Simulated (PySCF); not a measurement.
Dipole moment (D) of eight silicon and germanium compounds: PBE beside B3LYP, computed with PySCF for isolated molecules in the bases named; differences from unrounded values. The eight are the first of their class met in an unordered collection, after screening for sound electronic states; none was chosen by its value, except that the dipole had to exceed 0.05 D. Each molecule has one DFT geometry for both levels.

```
molecule                                            basis  B3LYP   PBE  difference
----------------------------------------------  ---------  -----  ----  ----------
Se(Et)(GeH3) (C2H8GeSe), SMILES C([Se][GeH3])C  def2-TZVP   1.48  1.46       -0.02
C3H7FOSi, SMILES C(/[SiH2]O)(C)=C\F             def2-TZVP   1.35     …           …
CH5NO2Si2, SMILES [SiH3][Si@H](OC#N)O           def2-TZVP   4.06  4.02       -0.05
C₃H₅Cl₂FSi, SMILES C=CC[Si](F)(Cl)Cl            def2-TZVP   2.00     …           …
C2H6F2Si, SMILES C[Si@H](F)CF                   def2-TZVP   3.06  2.92       -0.14
C4H7ClSi, SMILES C=C=C(C)[SiH2]Cl               def2-TZVP   1.81  1.76       -0.05
C₂H₅F₂NSi, SMILES C/N=C/[SiH](F)F               def2-TZVP   2.57     …           …
CH7ClN2Si, SMILES NC[Si@@H](N)Cl                def2-TZVP   2.10  2.12        0.02
```

**Question.** Some entries are withheld; supply them. (Estimate from the structure and the level; the computed values follow.)

**Answer.** 
- C₃H₅Cl₂FSi, SMILES C=CC[Si](F)(Cl)Cl, PBE: 1.92
- C₃H₅Cl₂FSi, SMILES C=CC[Si](F)(Cl)Cl, difference: -0.07
- C3H7FOSi, SMILES C(/[SiH2]O)(C)=C\F, PBE: 1.27
- C3H7FOSi, SMILES C(/[SiH2]O)(C)=C\F, difference: -0.08
- C₂H₅F₂NSi, SMILES C/N=C/[SiH](F)F, PBE: 2.54
- C₂H₅F₂NSi, SMILES C/N=C/[SiH](F)F, difference: -0.03

PBE lies below B3LYP in 7 and above it in 1 of the eight; the mean signed difference is -0.05 and the largest -0.14 D.
